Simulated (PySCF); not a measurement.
## Basis-set dependence of population analyses: `C[Si]1(P)CC1`

Compound: C3H9PSi.
SMILES with atom numbers: `[CH3:1][Si:2]1([PH2:3])[CH2:4][CH2:5]1` (hydrogens: H6, H7, H8 on C1; H9, H10 on P3; H11, H12 on C4; H13, H14 on C5)

Cartesian coordinates in Å at the PBE0-D3(BJ)/def2-SVP level; atoms count from 1:
```
atom  x, y, z in Å
C1     1.030   -1.510   -0.205
Si2    0.153    0.127    0.032
P3     1.354    1.987    0.393
C4    -1.571    0.159    0.732
C5    -1.496    0.409   -0.786
H6     1.649   -1.760    0.670
H7     0.288   -2.311   -0.345
H8     1.683   -1.482   -1.091
H9     2.187    1.403    1.399
H10    2.294    1.730   -0.653
H11   -1.887    1.004    1.354
H12   -2.031   -0.785    1.051
H13   -1.905   -0.378   -1.430
H14   -1.768    1.412   -1.132
```

PBE0 throughout (PySCF), one geometry, spherical d and f functions. The structure is a single PBE0-D3(BJ)/def2-SVP conformer in the gas phase; no vibrational or solvent corrections. Atoms taken as equivalent share a column and are averaged. The first 7 of 8 kinds of atom are listed.

Mulliken charges (e):

```csv
basis,functions,C1,Si2,P3,C4/C5,H6/H7/H8,H9/H10,H11/H14
STO-3G,42,-0.390,+0.520,+0.154,-0.312,+0.077,-0.081,+0.069
6-31G,71,-0.795,+0.742,-0.131,-0.601,+0.200,-0.003,+0.203
pcSseg-0,71,-1.148,+1.187,-0.341,-0.891,+0.264,+0.100,+0.277
6-31G*,96,-0.747,+0.510,-0.196,-0.521,+0.204,+0.038,+0.200
cc-pVDZ,123,-0.248,+0.226,-0.124,-0.183,+0.071,+0.031,+0.062
def2-SVP,123,-0.301,+0.276,-0.096,-0.239,+0.081,+0.015,+0.084
aug-cc-pVDZ,204,+0.386,+0.978,-1.102,+0.864,-0.272,+0.385,-0.481
"6-311+G(2d,p)",205,-0.691,+0.679,-0.222,-0.461,+0.169,+0.077,+0.126
def2-TZVP,221,-0.467,+0.249,-0.238,-0.333,+0.145,+0.081,+0.134
IGLO-III,283,-0.604,+0.723,-0.019,-0.467,+0.143,-0.048,+0.128
cc-pVTZ,284,-0.382,+0.253,-0.144,-0.287,+0.111,+0.035,+0.115
pcSseg-2,320,-0.208,+0.303,-0.026,-0.295,+0.061,-0.020,+0.098
```

IAO charges (e):

```json
{"basis": "STO-3G", "functions": "42", "C1": "-0.624", "Si2": "+0.735", "P3": "+0.070", "C4/C5": "-0.493", "H6/H7/H8": "+0.135", "H9/H10": "-0.050", "H11/H14": "+0.125"}
{"basis": "6-31G", "functions": "71", "C1": "-0.698", "Si2": "+0.682", "P3": "-0.129", "C4/C5": "-0.512", "H6/H7/H8": "+0.167", "H9/H10": "+0.014", "H11/H14": "+0.163"}
{"basis": "pcSseg-0", "functions": "71", "C1": "-0.702", "Si2": "+0.702", "P3": "-0.150", "C4/C5": "-0.524", "H6/H7/H8": "+0.166", "H9/H10": "+0.027", "H11/H14": "+0.164"}
{"basis": "6-31G*", "functions": "96", "C1": "-0.698", "Si2": "+0.755", "P3": "-0.089", "C4/C5": "-0.518", "H6/H7/H8": "+0.159", "H9/H10": "-0.009", "H11/H14": "+0.154"}
{"basis": "cc-pVDZ", "functions": "123", "C1": "-0.697", "Si2": "+0.756", "P3": "-0.094", "C4/C5": "-0.521", "H6/H7/H8": "+0.158", "H9/H10": "-0.003", "H11/H14": "+0.154"}
{"basis": "def2-SVP", "functions": "123", "C1": "-0.691", "Si2": "+0.765", "P3": "-0.088", "C4/C5": "-0.517", "H6/H7/H8": "+0.156", "H9/H10": "-0.006", "H11/H14": "+0.151"}
{"basis": "aug-cc-pVDZ", "functions": "204", "C1": "-0.710", "Si2": "+0.764", "P3": "-0.101", "C4/C5": "-0.533", "H6/H7/H8": "+0.162", "H9/H10": "0.000", "H11/H14": "+0.159"}
{"basis": "6-311+G(2d,p)", "functions": "205", "C1": "-0.720", "Si2": "+0.787", "P3": "-0.088", "C4/C5": "-0.542", "H6/H7/H8": "+0.163", "H9/H10": "-0.007", "H11/H14": "+0.159"}
{"basis": "def2-TZVP", "functions": "221", "C1": "-0.723", "Si2": "+0.796", "P3": "-0.088", "C4/C5": "-0.544", "H6/H7/H8": "+0.164", "H9/H10": "-0.008", "H11/H14": "+0.159"}
{"basis": "IGLO-III", "functions": "283", "C1": "-0.724", "Si2": "+0.796", "P3": "-0.085", "C4/C5": "-0.546", "H6/H7/H8": "+0.164", "H9/H10": "-0.008", "H11/H14": "+0.159"}
{"basis": "cc-pVTZ", "functions": "284", "C1": "-0.721", "Si2": "+0.786", "P3": "-0.095", "C4/C5": "-0.541", "H6/H7/H8": "+0.164", "H9/H10": "-0.004", "H11/H14": "+0.159"}
{"basis": "pcSseg-2", "functions": "320", "C1": "-0.723", "Si2": "+0.792", "P3": "-0.088", "C4/C5": "-0.543", "H6/H7/H8": "+0.164", "H9/H10": "-0.007", "H11/H14": "+0.159"}
```

Hirshfeld charges (e):

```json
{"basis": "STO-3G", "functions": "42", "C1": "-0.115", "Si2": "+0.286", "P3": "+0.084", "C4/C5": "-0.125", "H6/H7/H8": "+0.015", "H9/H10": "-0.046", "H11/H14": "+0.011"}
{"basis": "6-31G", "functions": "71", "C1": "-0.187", "Si2": "+0.240", "P3": "-0.029", "C4/C5": "-0.160", "H6/H7/H8": "+0.046", "H9/H10": "-0.008", "H11/H14": "+0.045"}
{"basis": "pcSseg-0", "functions": "71", "C1": "-0.191", "Si2": "+0.279", "P3": "-0.011", "C4/C5": "-0.161", "H6/H7/H8": "+0.041", "H9/H10": "-0.010", "H11/H14": "+0.036"}
{"basis": "6-31G*", "functions": "96", "C1": "-0.186", "Si2": "+0.234", "P3": "-0.032", "C4/C5": "-0.161", "H6/H7/H8": "+0.048", "H9/H10": "-0.006", "H11/H14": "+0.045"}
{"basis": "cc-pVDZ", "functions": "123", "C1": "-0.197", "Si2": "+0.274", "P3": "-0.013", "C4/C5": "-0.169", "H6/H7/H8": "+0.046", "H9/H10": "-0.013", "H11/H14": "+0.040"}
{"basis": "def2-SVP", "functions": "123", "C1": "-0.200", "Si2": "+0.279", "P3": "-0.006", "C4/C5": "-0.171", "H6/H7/H8": "+0.047", "H9/H10": "-0.014", "H11/H14": "+0.039"}
{"basis": "aug-cc-pVDZ", "functions": "204", "C1": "-0.212", "Si2": "+0.293", "P3": "-0.011", "C4/C5": "-0.183", "H6/H7/H8": "+0.049", "H9/H10": "-0.012", "H11/H14": "+0.043"}
{"basis": "6-311+G(2d,p)", "functions": "205", "C1": "-0.203", "Si2": "+0.284", "P3": "-0.006", "C4/C5": "-0.178", "H6/H7/H8": "+0.047", "H9/H10": "-0.014", "H11/H14": "+0.042"}
{"basis": "def2-TZVP", "functions": "221", "C1": "-0.206", "Si2": "+0.285", "P3": "-0.013", "C4/C5": "-0.179", "H6/H7/H8": "+0.049", "H9/H10": "-0.012", "H11/H14": "+0.042"}
{"basis": "IGLO-III", "functions": "283", "C1": "-0.210", "Si2": "+0.291", "P3": "-0.002", "C4/C5": "-0.182", "H6/H7/H8": "+0.048", "H9/H10": "-0.013", "H11/H14": "+0.041"}
{"basis": "cc-pVTZ", "functions": "284", "C1": "-0.207", "Si2": "+0.287", "P3": "-0.014", "C4/C5": "-0.178", "H6/H7/H8": "+0.049", "H9/H10": "-0.013", "H11/H14": "+0.042"}
{"basis": "pcSseg-2", "functions": "320", "C1": "-0.213", "Si2": "+0.294", "P3": "-0.010", "C4/C5": "-0.183", "H6/H7/H8": "+0.049", "H9/H10": "-0.013", "H11/H14": "+0.043"}
```

ESP-fitted charges (e):

| basis | functions | C1 | Si2 | P3 | C4/C5 | H6/H7/H8 | H9/H10 | H11/H14 |
| --- | --- | --- | --- | --- | --- | --- | --- | --- |
| STO-3G | 42 | -0.659 | +0.539 | -0.240 | -0.330 | +0.163 | +0.074 | +0.094 |
| 6-31G | 71 | -0.937 | +0.492 | -0.434 | -0.391 | +0.255 | +0.146 | +0.154 |
| pcSseg-0 | 71 | -1.077 | +0.632 | -0.484 | -0.460 | +0.284 | +0.163 | +0.169 |
| 6-31G* | 96 | -0.976 | +0.477 | -0.349 | -0.389 | +0.266 | +0.115 | +0.151 |
| cc-pVDZ | 123 | -0.900 | +0.451 | -0.305 | -0.356 | +0.246 | +0.099 | +0.133 |
| def2-SVP | 123 | -0.901 | +0.464 | -0.316 | -0.364 | +0.245 | +0.104 | +0.135 |
| aug-cc-pVDZ | 204 | -0.998 | +0.517 | -0.297 | -0.382 | +0.268 | +0.092 | +0.138 |
| 6-311+G(2d,p) | 205 | -1.024 | +0.523 | -0.297 | -0.393 | +0.275 | +0.094 | +0.142 |
| def2-TZVP | 221 | -1.025 | +0.527 | -0.293 | -0.393 | +0.275 | +0.091 | +0.141 |
| IGLO-III | 283 | -0.992 | +0.501 | -0.267 | -0.386 | +0.268 | +0.084 | +0.138 |
| cc-pVTZ | 284 | -0.989 | +0.510 | -0.292 | -0.381 | +0.266 | +0.091 | +0.138 |
| pcSseg-2 | 320 | -1.011 | +0.528 | -0.307 | -0.391 | +0.271 | +0.098 | +0.140 |

Some averages cover members that differ in this geometry, most widely: H6/H7/H8, ESP-fitted in pcSseg-2 +0.254 to +0.301; H6/H7/H8, ESP-fitted in def2-TZVP +0.259 to +0.305; H6/H7/H8, ESP-fitted in 6-311+G(2d,p) +0.259 to +0.305; H6/H7/H8, ESP-fitted in aug-cc-pVDZ +0.252 to +0.298 e.

Problem. Which scheme is steadiest as the basis changes?

Solution. Largest range over the bases for any column: Hirshfeld 0.12 e, IAO 0.22 e, ESP-fitted 0.42 e, Mulliken 1.75 e. Hirshfeld charges move least and Mulliken charges most, counted in e. Without the minimal STO-3G basis the ranges are Hirshfeld 0.06, IAO 0.11, ESP-fitted 0.22, Mulliken 1.75 e.

Problem. How much do the charges still move between the two largest bases, cc-pVTZ and pcSseg-2?

Solution. At most, over all atoms: Mulliken 0.174 e, IAO 0.007 e, Hirshfeld 0.007 e, ESP-fitted 0.022 e.

Problem. What do the same runs give for the total energy, the frontier levels and the dipole moment?

Solution. 
| basis | energy (Eh) | HOMO (eV) | LUMO (eV) | μ (D) |
| --- | --- | --- | --- | --- |
| STO-3G | -741.5677 | -4.44 | 5.27 | 1.54 |
| 6-31G | -750.0318 | -6.66 | 0.99 | 1.99 |
| pcSseg-0 | -749.1406 | -7.06 | 0.72 | 2.09 |
| 6-31G* | -750.1194 | -6.46 | 0.75 | 1.68 |
| cc-pVDZ | -750.1633 | -6.53 | 0.71 | 1.55 |
| def2-SVP | -749.8804 | -6.61 | 0.70 | 1.60 |
| aug-cc-pVDZ | -750.1751 | -6.61 | -0.28 | 1.51 |
| 6-311+G(2d,p) | -750.2170 | -6.64 | -0.15 | 1.51 |
| def2-TZVP | -750.2284 | -6.61 | 0.34 | 1.49 |
| IGLO-III | -750.2323 | -6.61 | 0.38 | 1.40 |
| cc-pVTZ | -750.2325 | -6.60 | 0.43 | 1.50 |
| pcSseg-2 | -750.2429 | -6.64 | 0.25 | 1.53 |

The dipole is fixed by the density alone, so its range of 0.69 D shows that the density itself changes with the basis, not only its division among atoms.

Timing: 12 timed runs behind this (inputs of 14 atoms) needed 3.3 to 48 s of wall time each (median 16 s), on one thread of Arm Neoverse V1 or Arm Neoverse V2. For example: PBE0/STO-3G NMR shielding, 3.3 s; PBE0/6-31G NMR shielding, 6.5 s; PBE0/def2-SVP NMR shielding, 9.4 s; PBE0/aug-cc-pVDZ NMR shielding, 22 s; PBE0/IGLO-III NMR shielding, 34 s; PBE0/pcSseg-2 NMR shielding, 48 s. Each time covers all that its run computed. The hosts were shared, so the times are rough.
